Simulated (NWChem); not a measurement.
|  | SMILES | formula | geometry optimised at |
|---|---|---|---|
| A | CO[Si]C | C2H6OSi, singlet | PBE0/def2-SVP |
| B | C1[SiH2]OC1 | C2H6OSi | PBE0/def2-SVP |
| C | O=CC[SiH3] | C2H6OSi | PBE0/def2-SVP |
| D | OB1C=C[C@H]1F | C3H4BFO | PBE0/def2-SVP |

Q: Rank by dipole moment, lowest first, as NWChem gives it at M06-2X/def2-SVP. Flexible species stand in one conformer each, which need not be the lowest.

A: D (0.95 D), B (1.86 D), A (2.15 D), C (2.65 D)
